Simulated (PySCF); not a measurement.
Spectrum to structure. Method used: TDDFT B3LYP/def2-SVPD, vertical, gas phase, core orbitals frozen in the response in PySCF. Geometries: GFN2-xTB, one conformer each.

```csv
state,ν̃ (cm⁻¹),f,"main configurations (H = HOMO, L = LUMO)"
S1,43190,0.0042,H→L (95%)
S2,47590,0.012,H→L+1 (96%)
S3,48610,0.023,H→L+2 (98%)
S4,52840,0.0044,"H→L+4 (50%), H→L+3 (46%)"
S5,53770,0.040,"H→L+3 (48%), H→L+4 (36%), H→L+5 (12%)"
S6,55240,0.0056,"H→L+5 (85%), H→L+4 (10%)"
S7,56950,0.014,"H-1→L (55%), H→L+6 (36%)"
S8,57610,0.022,"H→L+6 (50%), H-1→L (39%)"
```

Triplets computed (Tamm–Dancoff): 5.01, 5.81, 5.88 eV.

Orbital energies (eV): HOMO-3 -8.96, HOMO-2 -8.84, HOMO-1 -8.33, HOMO -6.53, LUMO -0.21, LUMO+1 0.10, LUMO+2 0.40.

Question: Which structure fits? All have the formula C2H8O3Si2.
A. `C1OC[SiH2]O[Si@@H]1O`
B. `O=COC[SiH2][SiH2]O`
C. `O=C([SiH3])OCO[SiH3]`
D. `O=C(C[SiH2]O)O[SiH3]`

Answer: A. Its S1 lies at 5.36 eV; the nearest of the others has S1 at 5.69 eV. S1 is HOMO→LUMO (95%). Löwdin shares by element: HOMO oxygen 42% or more, carbon 24%, silicon 8% or more (atoms not listed hold the other 26%); LUMO silicon 36%, oxygen 10% or more, hydrogen 8% or more (atoms not listed hold the other 45%). At the same level the other candidates give, for their lowest levels:
- `O=COC[SiH2][SiH2]O`: 5.69 eV (f 0.007); 6.16 eV (f 0.022); 6.37 eV (f 0.000); 6.49 eV (f 0.001); 6.82 eV (f 0.002); T1 5.30 eV; HOMO -7.70, LUMO -0.83 eV
- `O=C([SiH3])OCO[SiH3]`: 4.98 eV (f 0.003); 6.16 eV (f 0.000); 6.47 eV (f 0.008); 6.93 eV (f 0.002); 7.23 eV (f 0.059); T1 4.34 eV; HOMO -7.84, LUMO -1.30 eV
- `O=C(C[SiH2]O)O[SiH3]`: 5.78 eV (f 0.007); 6.75 eV (f 0.006); 7.03 eV (f 0.023); 7.20 eV (f 0.203); 7.41 eV (f 0.010); T1 5.33 eV; HOMO -8.25, LUMO -0.80 eV

Cost: 4 timed runs behind this (TDDFT B3LYP/def2-SVPD; inputs of 15 atoms) took 52 s to 1.7 min of wall time each, on one thread of Arm Neoverse N1 or Arm Neoverse V1. The hosts were shared, so the times are rough.
